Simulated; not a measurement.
Results of a calculation; reference values are marked as such.
Sc8+, configuration [He] 2s2 2p5.5 3s2 3p1 3d0.5 (fractional occupations, a model configuration). Level of theory: Dirac Kohn-Sham, BP86, spin-unpolarised, spherical densities, finite nucleus; open shells fill j = l - 1/2 first; Fermi nuclear charge, rms radius 3.5459 fm (a radial shooting solver on a logarithmic mesh with Libxc functionals).

Unscreened Slater integrals over Kohn-Sham orbitals (cm^-1). Large and small components are both included. Empty in this configuration: 3p3/2.

integral          value
F0(3d3/2,3d3/2)  214550
F2(3d3/2,3d3/2)  108820
F0(3d3/2,3p1/2)  210490
G1(3d3/2,3p1/2)  123390
F0(3d3/2,3s1/2)  211810
G2(3d3/2,3s1/2)   96200
F0(3d3/2,2p3/2)  278980
F2(3d3/2,2p3/2)   66446
G1(3d3/2,2p3/2)   53588
G3(3d3/2,2p3/2)   30545
F0(3d3/2,3p3/2)  209970
F2(3d3/2,3p3/2)  104380
G1(3d3/2,3p3/2)  122640
G3(3d3/2,3p3/2)   78721
F0(3p1/2,3p1/2)  209060
F0(3p1/2,3s1/2)  210050
G1(3p1/2,3s1/2)  139970
F0(3p1/2,2p3/2)  279270
G2(3p1/2,2p3/2)   26371
F0(3p1/2,3p3/2)  208570
G2(3p1/2,3p3/2)  106350
F0(3s1/2,3s1/2)  211310
F0(3s1/2,2p3/2)  277910
G1(3s1/2,2p3/2)   25645
F0(3s1/2,3p3/2)  209560
G1(3s1/2,3p3/2)  139790
F0(2p3/2,2p3/2)  664530
F2(2p3/2,2p3/2)  312390
F0(2p3/2,3p3/2)  278130
F2(2p3/2,3p3/2)   61750
G0(2p3/2,3p3/2)   25101
G2(2p3/2,3p3/2)   26421
F0(3p3/2,3p3/2)  208090
F2(3p3/2,3p3/2)  106170

Cost: the run behind this took 0.06 s (wall time) on one thread (processor not recorded).
